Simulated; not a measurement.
All-electron atom: neutral boron in [He] 2s2 2p1. Method: scalar-relativistic Kohn-Sham, r2SCAN, spin-unpolarised, spherical densities, finite nucleus; meta-GGA in the generalised Kohn-Sham scheme; Fermi nuclear charge, rms radius 2.406 fm; computed with a radial shooting solver on a logarithmic mesh with Libxc functionals.

Unscreened Slater integrals over Kohn-Sham orbitals (eV).

F0(2p,2p): 10.965
F2(2p,2p): 4.9225
F0(2p,2s): 11.717
G1(2p,2s): 7.2296
F0(2p,1s): 15.926
G1(2p,1s): 1.1779
F0(2s,2s): 12.618
F0(2s,1s): 17.846
G0(2s,1s): 1.1501
F0(1s,1s): 78.368

Derived for the open shells (J is the average intra-shell exchange parameter used in DFT+U). 2p: J = F2/5 = 0.9845 eV.

Run time: the calculation behind this took 0.08 s of wall time on one thread (processor not recorded).
